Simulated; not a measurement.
Species: U LXIII. Configuration: [Ar] 3d10 4s2.

Method: scalar-relativistic Kohn-Sham, exchange-only LDA, spin-polarised, spherical densities, point nucleus; computed with a radial shooting solver on a logarithmic mesh with Libxc functionals.

Energy parts (Ry):
| part | energy |
|---|---|
| total | -49308.0850 |
| kinetic | 59117.5383 |
| electron-nucleus | -115527.4591 |
| Hartree | 7708.6703 |
| exchange | -606.8345 |

Orbitals (lengths in bohr, moments of r in powers of bohr; <r^-3> diverges for s and p1/2; r(max) is where P^2 peaks):
1s: occ. 2; eigenvalue (Ry) -8811.212; r(max) 0.008118
2s: occ. 2; eigenvalue (Ry) -1872.805; r(max) 0.04824
2p: occ. 6; eigenvalue (Ry) -1603.083; <r^-3> 47760; r(max) 0.04121
3s: occ. 2; eigenvalue (Ry) -666.0795; r(max) 0.1353
3p: occ. 6; eigenvalue (Ry) -590.3013; <r^-3> 12160; r(max) 0.1376
3d: occ. 10; eigenvalue (Ry) -527.9589; <r^-3> 1362; r(max) 0.1118
4s: occ. 2; eigenvalue (Ry) -330.8013; r(max) 0.2834

The highest occupied level is 4s at -4500.8 eV. Summed over all electrons, <r^2> = 0.6223 bohr^2, which gives a Langevin (diamagnetic) susceptibility term of -0.493 x 10^-6 cm^3/mol. The density falls to 0.001 e/bohr^3 at r = 0.70 bohr. For comparison, the ionisation energy in NIST's Atomic Spectra Database is 4513 eV (theoretical). In exact Kohn-Sham theory the highest level is minus the ionisation energy; the functional's error, spin-orbit coupling or QED terms that a run lacks, the filling of open shells and the uncertainty of a tabulated value can all part the two.

Beside tabulated values, note that scalar-relativistic runs lack spin-orbit coupling.

Run time: the calculation behind this needed 0.25 s of wall time on one thread (processor not recorded).
